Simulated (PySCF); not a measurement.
Species: C₂HIN₂S.
Atom-mapped SMILES: `[I:1][c:2]1[n:3][cH:4][s:5][n:6]1` (hydrogens: H7 on C4)

Computed with PySCF, PBE0-D3(BJ)/def2-SVP geometry optimisation, gas phase, def2 core potentials past Kr.

Give the optimised bond lengths and angles.

```csv
bond,length (bohr),order
I1–C2,3.939,single
C2–N3,2.571,aromatic
N3–C4,2.459,aromatic
C4–S5,3.248,aromatic
S5–N6,3.136,aromatic
C2–N6,2.464,aromatic
C4–H7,2.065,single
```

Orders are formal, as drawn. A selection of angles:
```csv
angle,degrees
I1–C2–N3,119.3
I1–C2–N6,120.1
N3–C2–N6,120.6
C2–N3–C4,107.9
N3–C4–S5,112.5
N3–C4–H7,124.0
S5–C4–H7,123.5
C4–S5–N6,91.8
C2–N6–S5,107.2
```

The 5-membered ring C2–N3–C4–S5–N6 has internal angles of 91.8° to 120.6°; it is planar, 0.00 Å rms from its mean plane, widest ring torsion 0°. The 3 C–N bonds span 1.301 Å (N3–C4, aromatic) to 1.360 Å (C2–N3, aromatic), a spread of 0.059 Å. The 6 heavy atoms lie in one plane (0.001 Å rms).

Point group: Cs (every atom within 0.08 Å of its image). No PBE0-D3(BJ)/def2-SVP frequencies stand behind this structure, so it isn't proved a minimum.

The PBE0-D3(BJ)/def2-SVP geometry optimisation behind this (7 atoms in its input) took 22 s of wall time on one thread of Intel Xeon 6975P-C, with a peak memory of 0.45 GiB. The host was shared with other jobs, which can slow a run.
